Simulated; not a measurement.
All-electron atom: Ac I in [Rn] 7s2 7d1 (not the ground configuration).

Calculated with a radial shooting solver on a logarithmic mesh with Libxc functionals: scalar-relativistic Kohn-Sham, TASK exchange with Perdew-Wang LDA correlation, spin-unpolarised, spherical densities, finite nucleus; meta-GGA in the generalised Kohn-Sham scheme; Fermi nuclear charge, rms radius 5.6697 fm.

Energy parts (hartree):
total: -25692.1181
kinetic: 29792.2572
electron-nucleus: -64659.8925
Hartree: 9617.0607
exchange-correlation: -441.5435

Orbitals (lengths in bohr, moments of r in powers of bohr):
orbital,occ.,eigenvalue (hartree),<1/r>
1s,2,-3936.992,115.7
2s,2,-728.6410,27.25
2p,6,-612.2603,23.15
3s,2,-182.4821,10.08
3p,6,-149.7929,8.911
3d,10,-119.7962,8.293
4s,2,-45.84263,4.383
4p,6,-35.10088,3.887
4d,10,-23.71957,3.508
4f,14,-11.44960,3.154
5s,2,-10.12697,1.943
5p,6,-6.85234,1.680
5d,10,-3.25359,1.375
6s,2,-1.78108,0.8215
6p,6,-0.97633,0.6631
7s,2,-0.26956,0.3166
7d,1,-0.01688,0.07248

The highest occupied level is 7d at -0.459 eV. Summed over all electrons, <r^2> = 344.9 bohr^2, which gives a Langevin (diamagnetic) susceptibility term of -273 x 10^-6 cm^3/mol. The density falls to 0.001 e/bohr^3 at r = 5.23 bohr.

Time and hardware: the calculation behind this took 0.39 s (wall time) on one thread (processor not recorded).
